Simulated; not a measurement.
Starting geometry of a relaxation: Al(Me)(OiPr) (intended: SMILES [CH3][Al][O]C(C)C), all coordinates scaled by 0.88.

```xyz
16

Al     0.4830     0.1172     1.6448
C     -0.0961     1.2658     2.9033
H     -0.4907     0.8061     3.6495
H     -0.7504     1.8869     2.5691
H      0.6419     1.7822     3.2439
O      0.0839    -0.0799     0.2580
C     -0.2523    -0.2407    -0.9190
C     -0.4695    -1.5448    -1.1528
C      0.6972     0.2478    -1.7340
H     -1.0751     0.2501    -1.0597
H      0.3343    -2.0403    -0.9924
H     -0.7481    -1.6806    -2.0582
H     -1.1507    -1.8719    -0.5647
H      0.8381     1.1765    -1.5500
H      1.5200    -0.2220    -1.5881
H      0.4343     0.1477    -2.6497
```
Charge 0, spin multiplicity 2.

The numbers are results of PBE0/def2-TZVP, unrestricted, not measurements.

After 49 energy evaluations the energy has fallen by 721.1 kJ/mol and the intended bonds are there. The end point (C1): very flat minimum (lowest mode 9 cm⁻¹; its symmetry is not resolved).

Final geometry:
```xyz
16

Al     0.7623     0.4246     1.5367
C      0.0048     1.2696     3.1457
H     -0.8301     0.6631     3.5111
H     -0.3880     2.2571     2.8835
H      0.7340     1.3818     3.9493
O     -0.3185     0.2933     0.2371
C     -0.4110    -0.1886    -1.0759
C     -0.4930    -1.7047    -1.0820
C      0.7362     0.3195    -1.9312
H     -1.3490     0.2061    -1.4916
H      0.4372    -2.1363    -0.6992
H     -0.6549    -2.0846    -2.0940
H     -1.3164    -2.0442    -0.4506
H      0.7765     1.4107    -1.9087
H      1.6895    -0.0693    -1.5595
H      0.6203     0.0020    -2.9706
```

At the end point <S²> = 0.75. Bonds are judged by distance (1.2 times the sum of covalent radii, 1.32 for bridging hydrogen, 1.5 where pieces are held stiffly; atoms across a flat four-ring of two O, N, S or halogen bridges, and doubly bridged s-block atoms, are not joined).
